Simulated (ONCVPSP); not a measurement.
# Plane-wave convergence, ONCV potential for Ta (Z = 73)

```
Element                 : tantalum (Ta)
Generator               : ONCVPSP 4.0.1
Type                    : optimised norm-conserving Vanderbilt (ONCV)
Functional              : PBE
Relativity              : scalar-relativistic
Frozen core             : [Xe] 4f14
Valence charge          : 5
Reference configuration : 5d3 6s2
Partial waves           : 6s: rc 2.70 bohr, ncon 3, nbas 7, qcut 2.6 1/bohr, 2 projectors, debl 3 Ha; p scattering state at 0.19 Ha: rc 2.35 bohr, ncon 4, nbas 8, qcut 2.9 1/bohr, 2 projectors, debl 1.7 Ha; 5d: rc 2.15 bohr, ncon 3, nbas 8, qcut 8.8 1/bohr, local
Local potential         : the d channel
Core correction         : Teter function, fcfact 4, rcfact 1.45
```

Question: For each optimised wave give the share of its norm inside rc, the residual kinetic energy above qcut (Ha) and the cutoffs (Ha) for errors of 10, 1, 0.1 and 0.01 mHa per electron.

Answer:

| wave | norm inside rc | residual KE | 10 mHa | 1 mHa | 0.1 mHa | 0.01 mHa |
| --- | --- | --- | --- | --- | --- | --- |
| 6s | 0.335 | 2.8e-04 | 1.8 | 2.8 | 5.8 | 18.5 |
| s projector 2 | 0.134 | 2.3e-01 | 13.2 | 25.9 | 44.2 | 87.7 |
| p projector 1 | 0.194 | 1.8e-02 | 9.4 | 34.2 | 40.8 | 64.6 |
| p projector 2 | 0.148 | 9.7e-02 | 7.2 | 36.9 | 49.0 | 63.8 |
| 5d | 0.553 | 6.3e-10 | 9.8 | 13.3 | 16.2 | 18.9 |

The occupied waves need 13 Ha and 16 Ha for 1 and 0.1 mHa. The cutoffs count occupied waves only; projector 2 of the p channel, the hardest unoccupied one, needs 37 Ha at the loose tolerance. Note: ghosts flagged at negative energy: p at -147.8 eV (a further GHOST(-) flag falls on a real empty level of the atom); GHOST(+) flagged for s at 25.2 eV, p at 33.8 eV. A true bound ghost makes a file unfit for plane-wave use. 2 of 4 tests not solved or not reliable.

Run time: the ONCVPSP run behind this took 2.9 s of wall time on one thread (processor not recorded).
